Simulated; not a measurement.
C₁₀H₁₀O₃Ru⁺, that is Ru(C5H4Me)(CO)2(COMe) with one electron fewer, relaxed as a doublet with UKS PBE-D4/def2-SVP, starting from the PBE-D4/def2-SVP geometry of the neutral singlet. Force threshold 0.03 eV/Å.

In the def2 sets Ru takes a core potential; there is no spin–orbit coupling. The relaxation made no stability test and no search for a lower SCF solution. No other spin state of charge 1 was run.

Start:

```xyz
24

Ru    0.446    0.000    0.251
C    -0.754    1.377   -1.212
C    -1.509    2.617   -0.838
C     0.600    1.295   -1.657
C     0.901   -0.081   -1.992
C    -0.282   -0.849   -1.769
C    -1.288    0.026   -1.250
H    -2.245    2.419   -0.034
H    -2.071    3.007   -1.714
H    -0.828    3.417   -0.491
H     1.292    2.142   -1.746
H     1.853   -0.464   -2.375
H    -0.375   -1.933   -1.907
H    -2.315   -0.257   -0.987
C    -0.478    0.442    1.794
O    -1.102    0.795    2.717
C     2.082    0.372    1.061
O     3.103    0.638    1.558
C     0.798   -1.981    0.829
C     0.293   -2.485    2.171
O     1.397   -2.714    0.066
H     0.580   -3.545    2.317
H     0.710   -1.860    2.986
H    -0.810   -2.378    2.221
```

(1) Estimate the energy that the relaxation releases and the steps that it takes.

(2) Does the start keep its bonding?

(3) Predict the relaxed structure.

Answers

(1) 0.21 eV, in 19 steps; 76 s on 2 threads of AMD EPYC 7R13 on a shared host and a share (18 GiB) of an NVIDIA H100 80GB HBM3. The force fell under the threshold at step 17, but the optimiser went on. No frequencies were taken in this run, so the end may be a saddle point.

(2) By distances, no bond broke or formed. The bond that changes most is Ru1–C2, from 2.34 to 2.28 Å (atoms count from 1).

(3) 
```xyz
24

Ru    0.567    0.045    0.267
C    -0.713    1.326   -1.121
C    -1.391    2.616   -0.802
C     0.593    1.158   -1.716
C     0.808   -0.233   -1.993
C    -0.367   -0.949   -1.560
C    -1.292   -0.007   -1.021
H    -2.115    2.509    0.028
H    -1.962    2.958   -1.693
H    -0.665    3.411   -0.548
H     1.295    1.972   -1.942
H     1.698   -0.673   -2.462
H    -0.523   -2.033   -1.645
H    -2.295   -0.235   -0.637
C    -0.369    0.461    1.841
O    -0.994    0.753    2.769
C     2.145    0.863    0.972
O     3.086    1.400    1.364
C     0.929   -1.872    1.001
C     0.063   -2.679    1.919
O     1.973   -2.220    0.502
H     0.424   -3.723    1.979
H     0.094   -2.210    2.925
H    -0.989   -2.637    1.577
```
Bond lengths: 8 × C–Ru 1.88 to 2.29 Å; 7 × C–C 1.43 to 1.50 Å; 3 × C–O 1.15 to 1.21 Å; 10 × C–H 1.10 to 1.11 Å.
